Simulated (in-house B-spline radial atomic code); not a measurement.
Radial electron density of No6+, [Rn] 5f10. Method: scalar-relativistic (X2C) LDA PW92, spin-polarised, spherical fractional occupations, Fermi nucleus of rms radius 5.89892 fm. Calculated with a B-spline radial code for spherical atoms.

One-electron X2C: radii and densities carry no picture-change correction, so inner-shell <1/r> comes out high (for 1s by about 2 % at Z = 33, 5 % at 54, 10 % at 75, 30 % at 118) and <r> low.

Columns: r (bohr), 4πr²n(r) (electrons per bohr), bar.

```
0.000196    12.47 ###
0.000243       16 ###
0.000302    20.37 ####
0.000374    25.62 #####
0.000464    32.03 #######
0.000575    39.72 ########
0.000713    48.91 ##########
0.000885     59.8 #############
  0.0011    72.51 ###############
 0.00136    86.54 ##################
 0.00169    102.3 ######################
 0.00209    118.6 #########################
  0.0026    135.3 #############################
 0.00322    150.2 ################################
 0.00399    161.9 ##################################
 0.00495    168.5 ####################################
 0.00614    168.4 ####################################
 0.00761    161.3 ##################################
 0.00944    149.2 ################################
  0.0117    136.9 #############################
  0.0145    131.7 ############################
   0.018    140.3 ##############################
  0.0223    163.3 ###################################
  0.0277    191.7 #########################################
  0.0344    207.5 ############################################
  0.0426    198.1 ##########################################
  0.0528    173.2 #####################################
  0.0655    162.3 ##################################
  0.0813    181.9 #######################################
   0.101    202.8 ###########################################
   0.125    183.5 #######################################
   0.155    141.5 ##############################
   0.192    133.7 ############################
   0.238    151.9 ################################
   0.296    134.1 ############################
   0.367    84.34 ##################
   0.455    57.48 ############
   0.564    55.27 ############
   0.699    47.46 ##########
   0.867    32.89 #######
    1.08    21.59 #####
    1.33    13.59 ###
    1.65    6.495 #
    2.05    2.015 
    2.54   0.3693 
    3.16  0.03314 
    3.91 0.001407 
    4.85 2.131e-05
```

On this grid the curve has 4 maxima, near 0.00495, 0.0344, 0.101, 0.238 bohr.

The 6p down radial function P(r) = rR(r), positive near the nucleus:

| r (bohr) | P |
| --- | --- |
| 0.000302 | 0.001339 |
| 0.000464 | 0.002304 |
| 0.000713 | 0.003986 |
| 0.0011 | 0.007011 |
| 0.00169 | 0.01241 |
| 0.0026 | 0.02214 |
| 0.00399 | 0.03921 |
| 0.00614 | 0.06826 |
| 0.00944 | 0.1131 |
| 0.0145 | 0.1701 |
| 0.0223 | 0.2129 |
| 0.0344 | 0.1733 |
| 0.0528 | -0.01682 |
| 0.0813 | -0.2569 |
| 0.125 | -0.1585 |
| 0.192 | 0.3079 |
| 0.296 | 0.186 |
| 0.455 | -0.5174 |
| 0.699 | -0.09051 |
| 1.08 | 0.9246 |
| 1.65 | 0.8264 |
| 2.54 | 0.2242 |
| 3.91 | 0.01443 |

Timing: the calculation behind this took 0.24 s of wall time on one thread (processor not recorded).
